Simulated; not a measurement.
Xe10+, configuration [Kr] 4d8 (the NIST ground configuration).

Calculated with a radial shooting solver on a logarithmic mesh with Libxc functionals: non-relativistic Kohn-Sham, LB94 model potential, spin-polarised, spherical densities, point nucleus; open shells are filled with parallel spins first (spin-orbit coupling, left out, can overturn this in heavy ions); relativity is left out, which matters for an element this heavy.

Energy parts (eV):
part                   energy
kinetic            196436.392
electron-nucleus  -458145.126
Hartree             70440.079
(The LB94 potential has no energy functional, so no total or exchange-correlation energy is given.)

Orbitals (lengths in bohr, moments of r in powers of bohr; r(max) is where P^2 peaks; r(90%) holds 90 % of the orbital's charge):
| orbital | occ. | eigenvalue (eV) | <r> | r(90%) | r(max) | <r^4> |
|---|---|---|---|---|---|---|
| 1s down | 1 | -33246.71 | 0.02811 | 0.0500 | 0.01864 | 2.818e-06 |
| 1s up | 1 | -33246.67 | 0.02811 | 0.0500 | 0.01864 | 2.818e-06 |
| 2s up | 1 | -5211.105 | 0.1208 | 0.185 | 0.1028 | 0.0004959 |
| 2s down | 1 | -5210.858 | 0.1208 | 0.185 | 0.1028 | 0.0004958 |
| 2p up | 3 | -4920.175 | 0.1027 | 0.166 | 0.08027 | 0.0003212 |
| 2p down | 3 | -4920.068 | 0.1027 | 0.166 | 0.08027 | 0.0003211 |
| 3s up | 1 | -1214.510 | 0.3195 | 0.467 | 0.2923 | 0.02033 |
| 3s down | 1 | -1214.403 | 0.3196 | 0.467 | 0.2924 | 0.02034 |
| 3p up | 3 | -1090.113 | 0.3095 | 0.462 | 0.2788 | 0.01928 |
| 3p down | 3 | -1089.896 | 0.3096 | 0.462 | 0.2789 | 0.01930 |
| 3d up | 5 | -858.3503 | 0.2796 | 0.437 | 0.2259 | 0.01528 |
| 3d down | 5 | -857.8895 | 0.2798 | 0.437 | 0.2260 | 0.01530 |
| 4s up | 1 | -355.3643 | 0.7341 | 1.05 | 0.6825 | 0.5311 |
| 4s down | 1 | -353.9584 | 0.7335 | 1.05 | 0.6818 | 0.5302 |
| 4p up | 3 | -310.6891 | 0.7588 | 1.10 | 0.6973 | 0.6282 |
| 4p down | 3 | -309.2690 | 0.7582 | 1.10 | 0.6965 | 0.6276 |
| 4d up | 5 | -233.0401 | 0.8192 | 1.22 | 0.7284 | 0.9320 |
| 4d down | 3 | -231.6564 | 0.8187 | 1.22 | 0.7274 | 0.9330 |

The highest occupied level is 4d down at -231.66 eV. The density falls to 0.001 e/bohr^3 at r = 2.09 bohr. The spin density at the nucleus is -0.493 e/bohr^3 (1s 0.080, 2s -0.873, 3s 1.441, 4s -1.141). Summed over all electrons, <r^2> = 13.23 bohr^2, which gives a Langevin (diamagnetic) susceptibility term of -10.5 x 10^-6 cm^3/mol.

Cost: the run behind this needed 0.16 s of wall time on one thread (processor not recorded).
